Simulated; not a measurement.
A set of 12 reactions (group exchange), with CCSD(T)/CBS values in kJ/mol:

| reaction | ΔE |
| --- | --- |
| `CN[CH2][SnH3]` + `NC1C[SiH2]1` → `[SnH3][CH]1C[SiH2]1` + `CNCN` | -42.1 |
| `[OH][AlH][SiH3]` + `[SnH4]` → `[SiH3][AlH][SnH3]` + H₂O | 88.0 |
| `C#CC1CC1` + `CC=O` → `CC(=O)C1CC1` + `C#C` | -20.9 |
| `B[SeH]` + `[NH2][AlH2]` → `[NH2][AlH][SeH]` + BH₃ | -24.3 |
| `CCCCCCCO` + `COC(=O)OC` → `CCCOC(=O)OC` + `CCCCCO` | -13.4 |
| `O[SiH2]C(O)O` + `CC(N)O` → `C[SiH2]C(O)O` + `NC(O)O` | 98.4 |
| `OCBBr` + `FC=C=S` → `S=C=CBBr` + `OCF` | -144.0 |
| `C=CS[SiH3]` + `B[SiH2]O` → `B[SiH](O)[SiH3]` + `C=CS` | 52.0 |
| `OC[CH2][GaH2]` + `C[CH2][GeH2][SiH3]` → `[SiH3][GeH2][GaH2]` + `CCCCO` | -8.8 |
| `[SiH3]O[SiH2]S` + `BOC[SiH3]` → `BOC([SiH3])[SiH3]` + `O[SiH2]S` | 112.1 |
| `FC[B](Cl)[GaH2]` + `C=CF` → `F/C=C\CF` + `Cl[BH][GaH2]` | 38.1 |
| `CO[CH2][AlH][GaH2]` + `CNC(O)F` → `CO[CH2][AlH2]` + `CN[C](O)(F)[GaH2]` | 85.4 |

Program: an electronic-structure code. Geometries: PBE0-D4/def2-TZVP. ΔE: electronic, gas phase. CCSD(T)/CBS adds triple-zeta CCSD(T) − MP2 to the extrapolated MP2 energy (def2 sets, frozen cores). This one scheme is used for every species. Functionals use def2-TZVPP. B3LYP here is the variant with VWN-RPA as its local correlation; programs differ in this. def2 core potentials past Kr. For Br, Ga, Ge, Se, Sn outer-core shells are correlated without core-valence functions, which leaves a few kJ/mol of doubt a bond. Scalar relativity is left out up to krypton. One conformer a species, not always the lowest. Close contacts that the SMILES don't draw, and that count in the energies: Ga···O 2.21 Å in `OC[CH2][GaH2]`; Ga···O 2.22 Å in `CO[CH2][AlH][GaH2]`.

(1) Give the mean, mean absolute and largest difference (level minus CCSD(T)/CBS, kJ/mol) for: PBE-D4, r2SCAN-D4, PBE0-D4, B3LYP-D4, ωB97X-V, ωB97M-V, r2SCAN, PBE0, HF/def2-TZVPP, MP2/def2-TZVPP, CCSD(T)/def2-TZVPP, MP2/def2-QZVPP, HF/CBS(def2), MP2/CBS(def2). (An estimate is asked.)

The largest T1 diagnostic in the set is 0.016, for `FC=C=S` (customary mark 0.02).

CCSD(T)/CBS is a level of theory with its own doubt, and the functionals carry their triple-zeta basis error, so these figures describe this set and don't rank the functionals.

Results:

(1) Computed: 
```csv
level,mean,mean absolute,largest
PBE-D4,-3.0,8.4,-17.3
r2SCAN-D4,-1.0,5.3,-10.4
PBE0-D4,-2.6,6.4,-13.5
B3LYP-D4,0.0,5.0,9.9
ωB97X-V,0.1,3.2,12.5
ωB97M-V,0.7,3.0,12.7
r2SCAN,-0.9,5.6,-10.2
PBE0,-2.5,6.9,-14.6
HF/def2-TZVPP,0.5,11.3,27.6
MP2/def2-TZVPP,0.9,4.9,-19.3
CCSD(T)/def2-TZVPP,0.8,2.5,8.6
MP2/def2-QZVPP,0.5,4.7,-17.3
HF/CBS(def2),0.7,12.0,29.9
MP2/CBS(def2),0.1,4.6,-16.3
```

Wall-clock times of runs on species here (3 to 24 atoms): PBE-D4/def2-TZVPP single point (48 runs), 0.25 to 6.5 s each on 2 to 4 threads, plus one NVIDIA H100 GPU for 6 of the runs; wB97X-V/def2-TZVPP single point (48 runs), 0.5 to 14 s each on 2 to 4 threads, plus one NVIDIA H100 GPU for 6 of the runs; CCSD(T)/def2-QZVPP single point (7 runs), 1.4 s to 5.6 min each on 2 to 4 threads, plus one NVIDIA H100 GPU for one of the runs; PBE0-D4/def2-TZVP vibrational analysis (39 runs), 0.8 s to 5.1 min each on 2 to 4 threads, plus one NVIDIA H100 GPU for 3 of the runs. They ran on various AMD EPYC, Arm Neoverse and Intel Xeon processors (where recorded). Some hosts and some GPUs were shared with other jobs. The program was a development build.
